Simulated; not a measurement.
**A barrier at the coupled-cluster level**

Start structure (CH₉NSi₂, closed shell), relaxed at PBE0-D4/def2-TZVP:

Si1  (-0.119, 0.581, -0.187)
N2  (1.274, 1.412, 0.416)
C3  (-1.314, 0.282, 1.218)
H4  (-1.593, 1.228, 1.689)
H5  (-0.719, 1.486, -1.209)
Si6  (0.371, -1.468, -1.237)
H7  (1.841, 0.970, 1.124)
H8  (1.861, 1.905, -0.238)
H9  (-2.221, -0.209, 0.857)
H10  (-0.868, -0.362, 1.981)
H11  (1.033, -2.399, -0.277)
H12  (-0.851, -2.151, -1.753)
H13  (1.304, -1.275, -2.384)
(Å)

The step: CH₉NSi₂ ([CH3][SiH]([NH2])[SiH3]) → CH₆Si₂ ([CH2][SiH][SiH3]) + NH₃ (still joined by a long Si–N bond); bonds formed: N2–H4; bonds broken: C3–H4; bonds weakened to dative contacts: Si1–N2. Basis: def2-TZVPP and def2-QZVPP; cores frozen in the correlated methods. Extrapolation: Hartree–Fock as exp(−7.88 √X), correlation as X^−2.97. Energies below are by CCSD(T) at an estimated basis limit (MP2 extrapolated from triple and quadruple zeta, plus CCSD(T) − MP2 in triple zeta).

Task: What are the electronic barrier and the energy of the step, from the start structure to the end structure? (An estimate is asked for; the value comes from the calculation.)

Result: By the calculation: Barrier 64.56 kcal/mol; step energy 53.26 kcal/mol (uphill); reverse barrier, their difference, 11.30 kcal/mol. Barrier and step energy count from the start structure, the reverse barrier from the end structure.

The saddle point: One imaginary mode of 1207i cm⁻¹.
```json
{"pair": "N2–H4", "start (Å)": "3.14", "saddle (Å)": "1.19", "end (Å)": "1.02"}
{"pair": "Si1–N2", "start (Å)": "1.73", "saddle (Å)": "1.91", "end (Å)": "2.12"}
{"pair": "C3–H4", "start (Å)": "1.09", "saddle (Å)": "1.71", "end (Å)": "3.32"}
```

Zero-point energy (harmonic, PBE0-D4): ZPE is 60.30 kcal/mol at the start and 57.32 kcal/mol at the saddle, so the barrier goes from 64.56 to 61.58 kcal/mol.

First-order rate constant out of the start structure at 898 K by transition-state theory, with harmonic vibrational free energies alone and no tunnelling: ΔA‡ = 63.88 kcal/mol, so k = (kB T/h) exp(−ΔA‡/kB T) ≈ 10^-2 s⁻¹ (an order of magnitude at best: rotation, the number of equivalent paths and anharmonicity are left out).

No T1 diagnostic of these runs exceeds 0.015.

Labels in which every atom is bracketed show which atoms are joined, not bond orders.

For scale, one of the runs: CCSD(T)/def2-TZVPP, 272 basis functions, launched by `dft run in.yaml --threads 4 --pin off --events-out ev --progress --plain --max-ram 9574MiB`. Time: 2.5 min of wall clock on 4 CPU threads of an Arm Neoverse V2; the host was shared. Peak host memory: 6.8 GiB.
